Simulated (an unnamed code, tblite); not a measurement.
Removing an electron: Hf(C5H4SeMe)Cl3 (C6H7Cl3HfSe). Charge 0, multiplicity 1. Geometry: r2SCAN-D4/def2-SVP. The unnamed code, gas phase; energy differences of separate SCF runs; the oxidised species was run as a doublet alone.

```xyz
18

Hf   -1.093   -0.579   -1.247
C     0.911   -0.032    0.126
Se    1.754    1.593   -0.366
C     0.807    2.786    0.844
C     1.174   -1.284   -0.507
C     0.276   -2.246    0.033
C    -0.549   -1.595    0.984
C    -0.166   -0.225    1.042
H     1.227    3.786    0.667
H     0.988    2.494    1.888
H    -0.266    2.790    0.605
H     1.928   -1.466   -1.274
H     0.214   -3.296   -0.257
H    -1.357   -2.057    1.553
H    -0.626    0.539    1.668
Cl   -2.811   -2.192   -1.481
Cl   -0.133   -0.467   -3.411
Cl   -2.277    1.451   -0.868
```

In the def2 sets Hf takes a core potential; there is no spin–orbit coupling. The xTB rows come from tblite. Single mean-field runs in def2-TZVP are fitted with def2-universal-jkfit.

(1) Estimate orbital energies and vertical ionisation energies at: GFN1-xTB; GFN2-xTB; PBE-D4/def2-TZVP; B97M-V/def2-TZVP; PBE0-D4/def2-TZVP.

## Answers

(1) 
| level | −HOMO (eV) | vertical IE (eV) | −LUMO (eV) | HOMO–LUMO gap (eV) |
| --- | --- | --- | --- | --- |
| GFN1-xTB | 11.28 | 13.81 | 9.70 | 1.58 |
| GFN2-xTB | 10.14 | 12.53 | 8.81 | 1.33 |
| PBE-D4/def2-TZVP | 5.55 | 7.95 | 2.50 | 3.05 |
| B97M-V/def2-TZVP | 5.82 | 8.06 | 2.34 | 3.48 |
| PBE0-D4/def2-TZVP | 6.56 | 8.19 | 1.72 | 4.85 |

 Raw xTB energy differences between charge states are shifted by several eV; the methods need an empirical correction for them.

Cost (inputs of 18 atoms), on AMD EPYC 7R13: B97M-V/def2-TZVP single point in the unnamed code (2 runs), 8.5 to 11 s each on one NVIDIA H100 GPU, with 2 threads. The hosts and some GPUs were shared, so the times are rough. The unnamed code was a development build.
